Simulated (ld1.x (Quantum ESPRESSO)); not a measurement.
# Logarithmic derivatives: Os (Z = 76), PAW

- Element: osmium (Os)
- Generator: ld1.x (Quantum ESPRESSO) 7.5
- Type: PAW
- Functional: PBE
- Relativity: scalar-relativistic
- Frozen core: [Kr] 4d10
- Valence charge: 30
- Reference configuration: 4f13.5 5s2 5p6 5d6.5 6s2 6p0
- Partial waves: 5s (bound): rcut 1.30, rcutus 1.35 bohr; 6s (bound): rcut 1.30, rcutus 1.35 bohr; 5p (bound): rcut 2.05, rcutus 2.20 bohr; 6p (bound, empty): rcut 2.05, rcutus 2.20 bohr; 5d (bound): rcut 1.55, rcutus 1.90 bohr; 5d channel at -0.1 Ry: rcut 1.55, rcutus 1.90 bohr; 4f (bound): rcut 0.85, rcutus 1.10 bohr; 4f channel at -3.65 Ry: rcut 0.85, rcutus 1.10 bohr
- Local potential: all-electron potential smoothed inside 1.35 bohr (lloc = -1)
- Core correction: Bessel-smoothed model core inside 0.55 bohr
- Augmentation charge: BESSEL, radius 0.95 bohr

The phase is arctan(r·u′/u) with u = r·R(r), unwrapped; energies in Ry, scanned from -9 to 5 Ry. A pole is an energy at which the radial function vanishes at the test radius. The pseudo phase is shifted by a multiple of π to meet the all-electron one at the reference energy, and phase errors are pseudo minus all-electron; the curves can meet again beyond the range given. Levels narrower than the energy grid can be missing from the lists of poles. n/a: not evaluated, since a narrow level or a reset projector energy made the automatic matching unsafe.

Task: For each channel, where are the poles, and over which energies does the pseudopotential scatter like the atom?

Result:

```json
{"channel": "s", "radius (bohr)": "2.40", "reference energy (Ry)": "-0.45", "poles, all-electron": "-6.84, 2.85", "poles, pseudo": "-6.84, 2.83", "unbroken range about the reference energy with phases within 0.05 rad": "the whole range", "phase error 1 Ry above the reference energy (rad)": "-0.000"}
{"channel": "p", "radius (bohr)": "2.40", "reference energy (Ry)": "-0.09", "poles, all-electron": "-3.73, 4.88", "poles, pseudo": "-3.33, 3.39", "unbroken range about the reference energy with phases within 0.05 rad": "-2.6 to 0.6", "phase error 1 Ry above the reference energy (rad)": "-0.144"}
{"channel": "d", "radius (bohr)": "2.40", "reference energy (Ry)": "-0.50", "poles, all-electron": "0.18", "poles, pseudo": "0.18", "unbroken range about the reference energy with phases within 0.05 rad": "below 3.3", "phase error 1 Ry above the reference energy (rad)": "-0.000"}
{"channel": "f", "radius (bohr)": "2.40", "reference energy (Ry)": "-4.18", "poles, all-electron": "4.34", "poles, pseudo": "4.36", "unbroken range about the reference energy with phases within 0.05 rad": "n/a", "phase error 1 Ry above the reference energy (rad)": "n/a"}
```

The ghost test of this file was not conclusive. Its overlap operator is not positive definite in a basis up to 400 Ry (lowest eigenvalue p -0.39), so the file is unfit for use: the generalised eigenproblem breaks down once the basis is large enough, and its test numbers describe a broken file.

Phases in the d channel:

| E (Ry) | all-electron | pseudo |
| --- | --- | --- |
| -9.00 | 1.430 | 1.430 |
| -8.52 | 1.426 | 1.426 |
| -8.04 | 1.422 | 1.422 |
| -7.56 | 1.417 | 1.417 |
| -7.08 | 1.411 | 1.411 |
| -6.60 | 1.405 | 1.405 |
| -6.12 | 1.399 | 1.398 |
| -5.64 | 1.391 | 1.391 |
| -5.16 | 1.382 | 1.382 |
| -4.68 | 1.371 | 1.371 |
| -4.20 | 1.358 | 1.358 |
| -3.72 | 1.342 | 1.342 |
| -3.24 | 1.322 | 1.322 |
| -2.76 | 1.294 | 1.294 |
| -2.28 | 1.252 | 1.252 |
| -1.80 | 1.180 | 1.180 |
| -1.32 | 1.013 | 1.013 |
| -0.84 | 0.264 | 0.264 |
| -0.36 | -1.236 | -1.236 |
| 0.12 | -1.550 | -1.550 |
| 0.60 | -1.668 | -1.668 |
| 1.08 | -1.746 | -1.747 |
| 1.56 | -1.820 | -1.821 |
| 2.04 | -1.910 | -1.913 |
| 2.52 | -2.048 | -2.054 |
| 3.00 | -2.309 | -2.329 |
| 3.48 | -2.898 | -2.965 |
| 3.96 | -3.731 | -3.805 |
| 4.44 | -4.183 | -4.228 |
| 4.92 | -4.385 | -4.416 |

Cost: the run behind this took 2 s of wall time on one thread (processor not recorded).
